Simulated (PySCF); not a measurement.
## A survey of ¹⁹F NMR shifts

Averaged over atoms made equivalent by symmetry, fast rotation or ring inversion, no solvent model, relativity neglected, one computed conformer. GFN2-xTB geometry; PBE0/pcSseg-1 with gauge-including orbitals; PySCF.

Shieldings were converted by a linear fit to measured shifts: ¹⁹F: δ = 146.13 − 0.903σ +14.6 on sp3 carbon (rms 6.0 ppm, 223 shifts, 7.0 ppm with the 5 outliers that the fit left out vs CFCl3, solution or neat liquid). A few per cent of atoms miss by over 2 rms, more outside the fitted compound classes.

(1) Give the ¹⁹F shifts of `F[C@@H]1SC[C@H]1C(F)(F)F`, `CCC(C)(CC)C(=O)F`.

(2) Match the shifts 54.8, 14.5, -69.9, -83.6 ppm to `C[P@@](=O)(CCCO)C(F)(F)F`, `CCCC(C)(C)C(=O)F`, `CC(C)(C)CCC(=O)F`, `CC[P@@](=O)(O)CCC(F)(F)F`.

## Answers

(1) 
```csv
compound,environment,δ (ppm)
[F:1][C@@H:2]1[S:3][CH2:4][C@H:5]1[C:6]([F:7])([F:8])[F:9],F7/8/9: fluorine of a CF3 group (×3),-76.7
[F:1][C@@H:2]1[S:3][CH2:4][C@H:5]1[C:6]([F:7])([F:8])[F:9],F1: fluorine on an sp3 carbon,-131.7
CCC(C)(CC)C(=O)F,fluorine bonded to C,15.2
```

(2) 54.8: CC(C)(C)CCC(=O)F (fluorine bonded to C); 14.5: CCCC(C)(C)C(=O)F (fluorine bonded to C); -69.9: CC[P@@](=O)(O)CCC(F)(F)F (fluorine of a CF3 group); -83.6: C[P@@](=O)(CCCO)C(F)(F)F (fluorine of a CF3 group).

Run times: 6 timed runs behind this (PBE0/pcSseg-1 NMR shielding; inputs of 13 to 22 atoms) needed 14 to 95 s of wall time each (median 53 s), on one thread of various AMD EPYC and Arm Neoverse processors. The hosts were shared, so the times are rough.
